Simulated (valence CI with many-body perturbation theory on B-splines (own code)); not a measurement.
**E1 line list for No38+**

Level of theory: valence CI with perturbative core correlation (CI+MBPT): four valence electrons over a frozen Dirac-Fock core [Kr] 4d10 4f14, a basis of 11 s, 11 p, 10 d, 8 f, 5 g, 2 h functions for each j, with the one-electron correlation potential Σ1 (screened to all orders), the two-electron term Σ2, the three-electron term Σ3, Breit, model QED; selected single and double excitations, second order for the rest, scaled by the run's own slope (own B-spline code, finite nucleus).

The last digits are not significant, and no measured levels were compared; by estimate large intervals hold to a few tenths of a per cent, small ones and those within an open d or f shell to about a per cent. The list stops below the first excitations out of the core.

Lines 1 to 5 of 5 in falling wavelength, among levels below 2205300 cm⁻¹, chosen from the strongest by gf and those to the six lowest levels. Wavelengths and rates use the calculated energies. Electric multipoles are in the length gauge, E1 and E2 with the static RPA response of the core. Weak lines are less certain than strong ones. Lines between different terms over intervals too small for the method are left out, as are lines whose strength nearly cancels.

Levels are named by their leading jj configuration (3d3/2^4 stands for four electrons in 3d with j = 3/2), which in mixed levels can hold well under half, so a name can repeat and another be missing.

```csv
λ vac (nm),Upper,Lower,A (s⁻¹),S (a.u.) with core polarisation,S without
14.51,(5s 5p1/2^2 5p3/2) J=2,(5s^2 5p1/2 5p3/2) J=2,1.55e+10,1.17e-01,1.37e-01
14.00,(5s 5p1/2^2 5p3/2) J=2,(5s^2 5p1/2 5p3/2) J=1,1.70e+10,1.15e-01,1.36e-01
12.95,(5s 5p1/2^2 5p3/2) J=1,(5s^2 5p1/2 5p3/2) J=2,4.70e+10,1.51e-01,1.77e-01
12.55,(5s 5p1/2^2 5p3/2) J=1,(5s^2 5p1/2 5p3/2) J=1,1.28e+10,3.73e-02,4.34e-02
5.221,(5s 5p1/2^2 5p3/2) J=1,(5s^2 5p1/2^2) J=0,9.29e+11,1.96e-01,2.26e-01
```

Run time: the calculation behind this took 1.8 min on one thread of Arm Neoverse V1. The host was shared with other jobs, which can slow a run.
